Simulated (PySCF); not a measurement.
C$_{2}$H$_{8}$N$_{2}$, charge +1, doublet, at a GFN2-xTB geometry (a state made from the parent by changing its charge; the spin is typed, not shown lowest), with bond 7-2 at 1.6 times its length.

Here is a job for PySCF.
```python
from pyscf import gto, scf, dft

mol = gto.M(
    atom='''
N     1.778911    0.550319   -0.017299
C     0.528591    0.367345    0.525254
C    -0.528591   -0.367345   -0.525254
N    -1.778911   -0.550319    0.017299
H     2.435603   -0.214691   -0.053969
H     1.954778    1.321030   -0.644121
H    -0.219680    1.895380    0.915189
H     0.567518   -0.295666    1.390746
H    -0.060921   -1.322367   -0.768963
H    -0.567518    0.295666   -1.390746
H    -2.435603    0.214691    0.053969
H    -1.954778   -1.321030    0.644121
''',
    basis='3-21g',
    charge=1,
    spin=1,
    verbose=4,
)

mf = dft.UKS(mol)
mf.xc = 'tpss'
mf.kernel()
```

Task: What does this run give for the Mulliken (on the basis functions themselves) charges in atom order, HOMO energy, number of basis functions, total energy?

Result: 
The Mulliken (on the basis functions themselves) charges in atom order is N1 -0.60, C2 -0.07, C3 -0.24, N4 -0.58, H5 0.38, H6 0.38, H7 0.12, H8 0.29, H9 0.29, H10 0.29, H11 0.37, H12 0.37 and the HOMO energy is -10.84 eV. The number of basis functions comes out as 52 and the total energy is -189.1456 Eh.

These values belong to the state on which the SCF converged, which isn't shown to be the lowest.
